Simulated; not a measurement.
The gradient vanishes at this geometry of [Mo(O)F4]+.

```xyz
6

Mo    -0.1101    -0.0039    -0.0436
O      1.5853     0.0555     0.6274
F     -0.6098     1.1430    -1.3069
F     -0.3322     1.1480     1.3261
F      0.7345    -1.1338    -1.1671
F     -1.2676    -1.2088     0.5641
```
Charge +1, spin multiplicity 2.

Question: Is this stationary point a minimum or a saddle point for B3LYP (VWN5)/def2-TZVP with def2 ECPs, unrestricted? Give the evidence from the Hessian.

Answer: Minimum. Harmonic wavenumbers (cm⁻¹): 106, 178, 208, 244, 246, 252 (the lowest ones). No other multiplicity that converged ends lower. At this point <S²> = 0.76. Spin–orbit coupling is left out, which matters for heavy atoms.
